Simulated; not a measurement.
Results of a calculation; reference values are marked as such.
Lr4+, 99 electrons, occupied as [Rn] 5f13 (the NIST ground configuration).

Code: a radial shooting solver on a logarithmic mesh with Libxc functionals. Model: Dirac Kohn-Sham, LDA (Slater exchange, Perdew-Wang correlation), spin-unpolarised, spherical densities, finite nucleus; open shells fill j = l - 1/2 first; Fermi nuclear charge, rms radius 5.95 fm (estimated from 0.836 A^(1/3) + 0.57 fm).

Energy parts (hartree):
| part | energy |
|---|---|
| total | -37705.1635 |
| kinetic | 49602.4644 |
| electron-nucleus | -100398.8864 |
| Hartree | 13665.8994 |
| exchange-correlation | -574.6409 |

Orbitals (lengths in bohr, moments of r in powers of bohr; <r^-3> diverges for s and p1/2):
orbital,occ.,eigenvalue (hartree),<r^-3>,small-component weight
1s1/2,2,-5629.520,-,1.66e-01
2s1/2,2,-1101.139,-,4.02e-02
2p1/2,2,-1068.479,-,4.06e-02
2p3/2,4,-817.7460,53670,3.25e-02
3s1/2,2,-288.7510,-,1.40e-02
3p1/2,2,-273.2519,-,1.40e-02
3p3/2,4,-213.8089,14000,1.16e-02
3d3/2,4,-189.3458,2522,1.15e-02
3d5/2,6,-178.1950,1800,1.10e-02
4s1/2,2,-79.33082,-,5.32e-03
4p1/2,2,-72.00052,-,5.23e-03
4p3/2,4,-55.64116,3929,4.29e-03
4d3/2,4,-44.07219,681.2,4.08e-03
4d5/2,6,-41.22097,470.6,3.87e-03
4f5/2,6,-25.96252,123.9,3.53e-03
4f7/2,8,-25.15633,114.0,3.44e-03
5s1/2,2,-19.82223,-,1.90e-03
5p1/2,2,-16.71690,-,1.80e-03
5p3/2,4,-12.33798,1044,1.43e-03
5d3/2,4,-7.79132,157.1,1.20e-03
5d5/2,6,-7.14875,106.1,1.12e-03
5f5/2,6,-2.07449,16.61,6.66e-04
5f7/2,7,-1.97144,14.83,6.34e-04
6s1/2,2,-4.14785,-,4.78e-04
6p1/2,2,-3.17532,-,3.96e-04
6p3/2,4,-2.43774,165.6,2.79e-04

The highest occupied level is 5f7/2 at -53.646 eV. The electron density at the nucleus is 1.567e+07 e/bohr^3. Summed over all electrons, <r^2> = 43.23 bohr^2, which gives a Langevin (diamagnetic) susceptibility term of -34.2 x 10^-6 cm^3/mol. For comparison, the ionisation energy in NIST's Atomic Spectra Database is 56 eV (theoretical). In exact Kohn-Sham theory the highest level is minus the ionisation energy, but local and semilocal functionals leave it too shallow, through self-interaction and a potential that decays too fast; potentials with the right tail come closer.

Beside tabulated values, note that spin-unpolarised runs miss the spin-polarisation part of the exchange energy of open shells.

Time and hardware: the run behind this took 0.26 s on one thread (processor not recorded).
